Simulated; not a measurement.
The numbers below are computed, except where a source is named.
All-electron atom: Ir III in [Kr] 4d10 4f14 5s1.5 5p6 5d7 6d0.5 (fractional occupations, a model configuration). Level of theory: Dirac Kohn-Sham, PW91, spin-unpolarised, spherical densities, point nucleus; open shells fill j = l - 1/2 first (a radial shooting solver on a logarithmic mesh with Libxc functionals).

Normalised radial functions P(r) = r R(r) (large component), r in bohr:

```
   r/bohr * 5d3/2 (the largest magnitude, 0.89, reaches the edge; | marks zero)
  0.00381                             *
 0.005247                             *
 0.007226                             *
 0.009951                             *
  0.01381                             *
  0.01902                             |*
   0.0262                             |*
  0.03608                             | *
  0.04968                             |   *
  0.06842                             |     *
  0.09422                             |       *
   0.1308                             |       *
   0.1801                             | *
   0.2481                      *      |
   0.3416                *            |
   0.4704                     *       |
   0.6479                             |     *
   0.8994                             |                    *
    1.239                             |                          *
    1.706                             |                      *
    2.349                             |             *
    3.235                             |     *
    4.455                             |*
    6.184                             *
    8.516                             *
    11.73                             *
    16.15                             *
```

5d3/2: eigenvalue -28.958 eV, 2 radial nodes at r = 0.197, 0.578 bohr, <r> = 1.54 bohr, 90 % of the charge inside 2.35 bohr.

Timing: the run behind this needed 0.19 s of wall time on one thread of Intel Xeon Platinum 8559C. The host was shared with other jobs.
